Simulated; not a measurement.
Isolated molecules relaxed with PBE0-D4/def2-TZVP; ΔE leaves out vibrations. CCSD(T)/CBS is the MP2 limit (def2-TZVPP, def2-QZVPP) plus CCSD(T) − MP2 in def2-TZVPP, frozen cores. This one scheme is used for every species. Functionals use def2-TZVPP. B3LYP here is the variant with VWN-RPA as its local correlation; programs differ in this. For Ge outer-core shells are correlated without core-valence functions, which leaves a few kJ/mol of doubt a bond. Scalar relativity is left out up to krypton. Each species was taken in one conformer, which may not be the lowest.

`C[CH]([SiH3])[GeH3]` + `O[Si]O` → `O[Si]O[SiH3]` + `C[CH2][GeH3]`  (ligand exchange at the Si–C bond)

Question: Is it downhill or uphill in electronic energy at CCSD(T)/CBS, and by how much? (An estimate is asked.)

Answer: Computed: Downhill: ΔE = -23.1 kcal/mol.

Question: What do these levels give: B3LYP-D4, B2PLYP, r2SCAN, HF/def2-QZVPP, MP2/def2-QZVPP, HF/CBS(def2)? (Estimate.)

Answer: The calculation gave: B3LYP-D4 -24.8, B2PLYP -25.6, r2SCAN -23.6, HF/def2-QZVPP -31.0, MP2/def2-QZVPP -23.3, HF/CBS(def2) -31.1 kcal/mol.

Largest T1 diagnostic among the species: 0.015.

From PBE to PBE0 (25 % exact exchange), in def2-TZVPP and without D4, ΔE moves by −1.0 kcal/mol. In def2-TZVPP, CCSD(T) changes the Hartree–Fock value by +7.0 kcal/mol (the triples alone add +1.0 kcal/mol) and MP2 changes it by +7.2 kcal/mol.

Wall-clock times of runs on species here (5 to 14 atoms): PBE0-D4/def2-TZVPP single point (4 runs), 0.6 to 4.9 s each on 2 to 4 threads, plus one NVIDIA H100 GPU for one of the runs; PBE0-D4/def2-TZVP vibrational analysis (3 runs), 16 to 96 s each on 2 to 4 threads. They ran on AMD EPYC 7R13 or Arm Neoverse V2 (where recorded). Some hosts and some GPUs were shared, so the times are rough. The program was a development build.
